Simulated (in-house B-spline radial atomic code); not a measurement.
Fr⁺. Computed with a B-spline radial atomic code. Model: non-relativistic spherical atom: semilocal Troullier-Martins pseudo-atom, one channel per l, against all electrons, high spin, G0W0 and RPA with empty states to l = 8, local potential for every l without a channel, a model core (radius 0 = none) keeps its share of the functional.

The core holds an angular momentum without a channel of its own, so the local potential lets valence electrons into it.

Without relativity these are model numbers for so heavy an element.

What the tables leave out is listed at the end.

The pseudopotential gives back the lowest level of each angular momentum of its own functional in the configuration it was made in; a second state of the same l is only approximately right. Exact exchange, RPA and GW see the smooth pseudo-orbitals and miss the exchange with the core, for which the functional's share stands in. The column with an uncorrelated core keeps all orbitals and exact exchange, and so separates missing core correlation from pseudisation. Only the three outermost levels and the lowest empty one were computed. RPA here is direct RPA, with no exchange kernel, and its energies carry an (l + 1/2)⁻⁴ tail. A hybrid on a potential with a model core restores only its own semilocal share of the core's exchange.

Command:
```bash
python run_psgw.py task.json out
```
Settings (lengths in bohr, energies in hartree):
```
Z                      87
electrons              86
configuration          [Xe] 4f14 5d10 6s2 6p6
generated_in           [Rn] 7s1
functional             lda,vwn
core_shells            13
radius_factor          1.15
core_correction        False
```

Cost of the run: 16 s on 1 thread of Intel(R) Xeon(R) 6975P-C (Granite Rapids), with other jobs on the host.

Given: made with LDA VWN5; model core radius 0 bohr; local radius 2.245 bohr; mean-field start LDA VWN5.

Valence shells of the generating configuration: 6s, 6p, 7s.

Channel: s 2.041, p 2.302, d 3.4 (radii in bohr).

Computed: largest level miss in the spin-unpolarised generating configuration 0.019 eV; valence RPA correlation energy all-electron orbitals -0.33333 hartree; all-electron RPA polarisability, core included 18.894 bohr³; pseudo-atom RPA polarisability 18.925 bohr³.

```csv
level,occupied,mean-field all-electron (eV),mean-field pseudo minus all (eV),G0W0 all-electron (eV),G0W0 uncorrelated core minus all (eV),G0W0 pseudo minus all (eV),exchange self-energy all-electron (eV),exchange self-energy pseudo (eV)
6p,1,-17.495,-0.028,-21.852,0.386,-0.141,-19.809,-15.81
7s (empty),0,-5.191,-0.051,-3.4665,0.107,-0.051,-1.5495,-0.81961
```

Question: What is the valence RPA correlation energy pseudo?

Answer: -0.36696 hartree.

Given: mean-field start PBE0.

Computed: valence RPA correlation energy all-electron orbitals -0.30752 hartree; all-electron RPA polarisability, core included 17.185 bohr³; pseudo-atom RPA polarisability 16.909 bohr³.

```csv
level,occupied,mean-field all-electron (eV),mean-field pseudo minus all (eV),G0W0 all-electron (eV),G0W0 uncorrelated core minus all (eV),G0W0 pseudo minus all (eV),exchange self-energy all-electron (eV),exchange self-energy pseudo (eV)
6p,1,-18.682,-0.141,-22.03,0.377,-0.006,-19.696,-15.901
7s (empty),0,-4.6163,-0.047,-3.5542,0.086,-0.011,-1.2347,-0.66607
```

Question: What is the valence RPA correlation energy pseudo?

Answer: -0.34026 hartree.

Given: mean-field start Hartree-Fock.

Computed: valence RPA correlation energy all-electron orbitals -0.24964 hartree; all-electron RPA polarisability, core included 14.135 bohr³; pseudo-atom RPA polarisability 13.826 bohr³.

| level | occupied | mean-field all-electron (eV) | mean-field pseudo minus all (eV) | G0W0 all-electron (eV) | G0W0 uncorrelated core minus all (eV) | G0W0 pseudo minus all (eV) | exchange self-energy all-electron (eV) | exchange self-energy pseudo (eV) |
| --- | --- | --- | --- | --- | --- | --- | --- | --- |
| 6p | 1 | -21.613 | -0.122 | -22.411 | 0.355 | 0.127 | -19.427 | -15.847 |
| 6s | 1 | -35.176 | -0.224 | -33.633 | 0.364 | 0.222 | -25.392 | -20.34 |
| 7s (empty) | 0 | -3.19 | -0.038 | -3.5326 | 0.04 | -0.018 | -0.58554 | -0.34127 |

Question: What is the valence RPA correlation energy pseudo?

Answer: -0.27873 hartree.

Among the listed levels the largest G0W0 shift of the pseudo-atom is +0.22 eV, for 6s on the Hartree-Fock start, while leaving the core uncorrelated moves that level by +0.36 eV. The rest, -0.14 eV, comes from pseudisation and the lost core exchange. Not in the tables (levels of low weight, unsolved or above zero; the highest and the empty levels are kept at any weight): on LDA the G0W0 levels 6s (pseudo minus all +0.09 eV, weights 0.25 and 0.34); on PBE0 the G0W0 levels 6s (pseudo minus all +0.22 eV, weights 0.64 and 0.64).
